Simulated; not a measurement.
Reactions of F₂H₇N₃Si₂ (`N[SiH](F)N[SiH](N)F`).

Gas-phase electronic energies from the program, PBE0-D4/def2-TZVP geometries. CBS: MP2 limit from def2 TZ/QZ plus the TZ coupled-cluster correction, frozen cores. This one scheme is used for every species. For Br, Se outer-core shells are correlated without core-valence functions, which leaves a few kJ/mol of doubt a bond. Scalar relativity is left out up to krypton. One conformer a species, not always the lowest.

| reaction | CCSD/CBS(def2) (kcal/mol) | CCSD(T)/CBS(def2) (kcal/mol) |
| --- | --- | --- |
| `N[Si@H](F)N[Si@H](N)F` + `N[SiH2]N` → `N[SiH2]N[SiH](N)F` + `N[SiH](N)F` | -0.8 | -0.8 |
| `N[Si@H](F)N[Si@H](N)F` + H₂Se → `N[SiH](F)[SeH]` + `N[SiH](N)F` | 4.2 | 4.3 |
| `N[Si@H](F)N[Si@H](N)F` + H₂O → `N[SiH](O)F` + `N[SiH](N)F` | -8.6 | -7.8 |
| `N[Si@H](F)N[Si@H](N)F` + `CBr` → `N[SiH](F)Br` + `CN[SiH](N)F` | 0.9 | 1.3 |
| `N[Si@H](F)N[Si@H](N)F` + `N[SiH](S)Cl` → `N[Si@H](F)S[Si@@H](N)Cl` + `N[SiH](N)F` | 3.4 | 3.1 |
| `N[Si@H](F)N[Si@H](N)F` + `N[SiH2]S[SiH](N)Cl` → `N[SiH2]S[SiH](N)F` + `N[Si@H](F)N[Si@@H](N)Cl` | 1.3 | 1.6 |
| `N[Si@H](F)N[Si@H](N)F` + `N[SiH](O)S` → `N[Si@H](F)S[Si@@H](N)O` + `N[SiH](N)F` | 0.7 | -0.2 |
| `N[Si@H](F)N[Si@H](N)F` + `CBO` → `CBO[SiH](N)F` + `N[SiH](N)F` | -7.6 | -6.8 |
| `N[Si@H](F)N[Si@H](N)F` + `C[Si](N)(Cl)Cl` → `N[SiH](F)[Si](N)(Cl)Cl` + `CN[SiH](N)F` | 44.6 | 44.4 |
| `N[Si@H](F)N[Si@H](N)F` + `N[SiH](F)S` → `N[Si@@H](F)S[Si@@H](N)F` + `N[SiH](N)F` | 2.5 | 2.2 |

Largest T1 diagnostic: 0.012, for `CBO`.

Wall-clock times of runs on species here (3 to 14 atoms): PBE0-D4/def2-TZVP relaxation (24 runs), 0.8 s to 2.6 min each on 2 to 4 threads, plus one NVIDIA H100 GPU for 10 of the runs; PBE0-D4/def2-TZVP vibrational analysis (15 runs), 0.8 s to 3.3 min each on 2 to 4 threads, plus one NVIDIA H100 GPU for one of the runs. They ran on various AMD EPYC, Arm Neoverse and Intel Xeon processors (where recorded). Some hosts and some GPUs were shared with other jobs. The program was a development build.
